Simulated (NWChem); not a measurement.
```tsv
	SMILES	formula	geometry optimised at
A	C[S][Mg][NH2]	CH5MgNS	B3LYP/6-31G* (spherical d)
B	[Cr](=[NH])([OH])([Cl])=[O]	CrNH2O2Cl	PBE-D3(BJ)/def2-SVP
C	[Si](Cl)(Br)(F)F	SiBrClF2	PBE0/def2-SVP
D	CO[Si](C)(OC)OC	C4H12O3Si	B3LYP/6-31G* (spherical d)
```

Rank by dipole moment, lowest first, as NWChem gives it at TPSS/pcseg-1. Flexible species stand in one conformer each, which need not be the lowest.

C (0.90 D), D (1.20 D), A (2.06 D), B (3.20 D)
